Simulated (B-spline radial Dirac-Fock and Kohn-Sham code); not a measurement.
Calculated with a radial atomic solver, using relaxed Dirac-Fock hole states (ΔSCF) with Breit and QED corrections and a finite nucleus. Free atoms and ions in their tabulated ground configurations, energies from the vacuum level.

Question: Order these levels by binding energy, lowest first.
A. La⁴⁺ 4d3/2
B. K⁶⁺ 3p
C. As²⁺ 3p1/2
D. Ac⁷⁺ 5d3/2
E. Ce⁷⁺ 5p
F. Pt⁶⁺ 5s

Answer: E (107.2 eV), B (116.7 eV), A (154.8 eV), D (171.7 eV), C (180.3 eV), F (202.6 eV).
